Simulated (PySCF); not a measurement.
**Broadened absorption spectrum of GeFMe3**

Species: GeFMe3, C₃H₉FGe.
Cartesian coordinates in Å at the PBE0-D3(BJ)/def2-SVP level; atoms count from 1:
```xyz
14
C3H9FGe angstrom
Ge     0.0036   -0.0045    0.3887
F      0.0324   -0.0082    2.1477
C      1.8636   -0.0122   -0.1653
H      2.3915    0.8531    0.2607
H      1.9407    0.0372   -1.2621
H      2.3625   -0.9298    0.1789
C     -0.9283    1.6225   -0.1120
H     -1.9569    1.6109    0.2763
H     -0.9691    1.7220   -1.2073
H     -0.4093    2.5007    0.2988
C     -0.9470   -1.6190   -0.1164
H     -1.9743   -1.5973    0.2750
H     -0.4366   -2.5031    0.2919
H     -0.9922   -1.7162   -1.2118
```

Theory: PySCF 2.14.0, density-fitted response routines, TDDFT PBE0/def2-SVPD, vertical, gas phase, core orbitals frozen in the response. The PBE0/def2-SVPD calculation is non-relativistic and has no spin–orbit coupling, an omission that weighs most on germanium.

Each state is given a Gaussian of 0.4 eV full width at half maximum, with ε(max) = 2.175×10⁸ f / Δν̃ (Δν̃ the width in cm⁻¹). The width is an assumption, not a result. The curve ends short of the highest state used, and states not computed would add to its high-energy end.

```tsv
λ (nm)	ε (L mol⁻¹ cm⁻¹)
133.1	439
134.3	431
135.4	780
136.5	1586
137.7	2995
138.8	4474
140.0	5676
141.1	5916
142.3	5159
143.4	3897
144.6	2482
145.7	1504
146.8	916
148.0	622
149.1	543
150.3	606
151.4	862
152.6	1545
153.7	2737
154.9	4767
156.0	7167
157.1	9684
158.3	11908
159.4	12911
160.6	12585
161.7	11120
162.9	8750
164.0	6406
165.2	4142
166.3	2552
167.4	1455
168.6	725
169.7	355
170.9	151
172.0	64
173.2	24
```

**Question.** Locate the maxima and give the states behind the curve.

**Answer.** 160 nm (7.76 eV), ε about 13000, made up of S1 (50%) and S2 (50%); 141 nm (8.80 eV), ε about 5900, made up of S5 (16%), S6 (42%) and S7 (42%) (ε in L mol⁻¹ cm⁻¹; maxima over ε = 5, shares over 10%). At its high-energy end, 9.31 eV, the curve is still rising (ε about 430, from S9, S10, S12 and S13). The states used: S1 7.76 eV (f 0.095); S2 7.76 eV (f 0.097); S3 8.30 eV (f 0.0025); S4 8.31 eV (f 0.0032); S5 8.80 eV (f 0.014); S6 8.80 eV (f 0.037); S7 8.81 eV (f 0.037); S8 8.83 eV (f 0.0004); S9 9.43 eV (f 0.0035); S10 9.44 eV (f 0.0014); S11 9.74 eV (f 0.0000); S12 9.89 eV (f 0.271); S13 9.89 eV (f 0.241); S14 9.91 eV (f 0.0003); S15 9.91 eV (f 0.0020).

**Question.** Coming from long wavelengths, where does ε first pass 100 L mol⁻¹ cm⁻¹?

**Answer.** At about 171 nm (7.23 eV), 0.53 eV below S1.

**Question.** What would ε be at 7.76 eV, the highest of these maxima, with half the width (0.2 eV)?

**Answer.** About 25900 L mol⁻¹ cm⁻¹ against 13000, a factor of about 2.00; a lone state at its own centre would give exactly 2.

The TDDFT PBE0/def2-SVPD run behind this (14 atoms in its input) took 25 s of wall time on one thread of AMD EPYC 9R45, with a peak memory of 0.89 GiB. The host was shared with other jobs, which can slow a run.
